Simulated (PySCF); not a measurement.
Identify the unknown among the candidates.

| technique | computed result |
| --- | --- |
| 1H NMR | chemical shifts (computed TMS as zero) by class: 7.60 (1 H), 7.57 (1 H), 7.49 (1 H), 4.91 (2 H), 4.55 (3 H), 0.43 (3 H) ppm [GIAO PBE0/pcSseg-1] |
| Dipole | 1.73 D [PBE0/pcSseg-1] |
| NMR, other nuclei | isotropic shieldings of nuclei other than C and H, by class: 277 (1 F), 404 (1 Si), 417 (1 Si) ppm [GIAO PBE0/pcSseg-1] |
| Rotational structure | rotational constants A, B, C: 2.123, 0.499, 0.409 GHz [GFN2-xTB] |
| 13C NMR | chemical shifts (computed TMS as zero) by class: 176.6 (1 C), 140.1 (1 C), 139.2 (1 C), 135.8 (1 C), 127.6 (1 C), 126.9 (1 C), -9.6 (1 C) ppm [GIAO PBE0/pcSseg-1] |

Electronic properties: PySCF, gas phase, density fitting. Levels stand in brackets. The structure is a single GFN2-xTB conformer in the gas phase; no vibrational or solvent corrections. NMR classes are plain means over equivalent atoms (diastereotopic ones count apart unless rotation or inversion swaps them), as if these changed places fast.

Question: Which candidate is it?
A. `C[SiH2]c1ccc([SiH3])cc1F`
B. `CC#C[C@@]1(F)CS[SiH2][C@@H]1C`
C. `C=C[Si@@H](SC)C1=CC[C@H]1F`
D. `FC[C@@H]1O[SiH2]O[C@H]1CF`

Answer: A. It is `C[SiH2]c1ccc([SiH3])cc1F`. Numbering: `[CH3:1][SiH2:2][c:3]1[cH:4][cH:5][c:6]([SiH3:7])[cH:8][c:9]1[F:10]`. Its formula, C7H11FSi2, gives 4 degrees of unsaturation: 1 ring and 3 π bonds in the structure found (Kekulé form). 7 carbons fall into 7 classes; from least to most shielded: aromatic C–F carbon [C9] (176.6 ppm), substituted aromatic carbon [C6] (140.1 ppm), aromatic CH carbon [C4] (139.2 ppm), aromatic CH carbon [C5] (135.8 ppm), substituted aromatic carbon [C3] (127.6 ppm), aromatic CH carbon [C8] (126.9 ppm), Si-methyl carbon [C1] (-9.6 ppm). Hydrogen classes from least to most shielded: 1 H on an aromatic CH carbon, C4 (7.60 ppm), 1 H on an aromatic CH carbon, C5 (7.57 ppm), 1 H on an aromatic CH carbon, C8 (7.49 ppm), 2 H on an SiH2 silicon, Si2 (4.91 ppm), 3 H on an SiH3 silicon, Si7 (4.55 ppm), 3 H on an Si-methyl carbon, C1 (0.43 ppm). The other shieldings belong to: 277 ppm, aryl fluorine [F10]; 404 ppm, SiH2 silicon [Si2]; 417 ppm, SiH3 silicon [Si7]. By its constants the optimised geometry is an asymmetric top.

The others, at the same levels:
- `C=C[Si@@H](SC)C1=CC[C@H]1F` fails: its computed 13C shifts are 162.7 (1 C), 161.5 (1 C), 143.5 (1 C), 142.6 (1 C), 91.7 (1 C), 43.7 (1 C), 13.8 (1 C) ppm, 1H shifts are 7.22 (1 H), 6.56 (1 H), 6.46 (1 H), 6.21 (1 H), 5.72 (1 H), 5.35 (1 H), 3.05 (1 H), 2.97 (1 H), 2.21 (3 H) ppm and rotational constant A is 1.029 GHz (against 2.123 GHz).
- `CC#C[C@@]1(F)CS[SiH2][C@@H]1C` fails: its computed 13C shifts are 97.0 (1 C), 94.6 (1 C), 82.6 (1 C), 49.9 (1 C), 40.1 (1 C), 11.1 (1 C), 4.6 (1 C) ppm, 1H shifts are 4.87 (1 H), 4.80 (1 H), 3.60 (1 H), 3.18 (1 H), 2.11 (3 H), 1.44 (1 H), 1.42 (3 H) ppm and rotational constant A is 1.750 GHz (against 2.123 GHz).
- `FC[C@@H]1O[SiH2]O[C@H]1CF` fails: it has 8 hydrogens where the 1H data count 11; its computed 13C shifts are 89.1 (2 C), 76.7 (2 C) ppm, 1H shifts are 5.06 (2 H), 4.79 (2 H), 4.72 (2 H), 4.43 (2 H) ppm and rotational constant A is 1.764 GHz (against 2.123 GHz).

Each candidate is one conformer, not necessarily the lowest. Dipoles, sizes and rotational constants follow the conformer. The torsions of the flexible species, by atom-mapped SMILES:
- `[CH3:1][SiH2:2][c:3]1[cH:4][cH:5][c:6]([SiH3:7])[cH:8][c:9]1[F:10]`: C1–Si2–C3–C4 -1°
- `[CH2:1]=[CH:2][Si@@H:3]([S:4][CH3:5])[C:6]1=[CH:7][CH2:8][C@H:9]1[F:10]`: C1–C2–Si3–S4 -171°, C2–Si3–S4–C5 -171°, C2–Si3–C6–C7 54°

The conformers of `CC#C[C@@]1(F)CS[SiH2][C@@H]1C` and `FC[C@@H]1O[SiH2]O[C@H]1CF` aren't listed.

Run times: 4 timed runs behind this (PBE0/pcSseg-1 NMR shielding; inputs of 17 to 21 atoms) took 77 s to 3 min of wall time each, on one thread of various Arm Neoverse and Intel Xeon processors (where recorded). Some hosts were shared with other jobs.
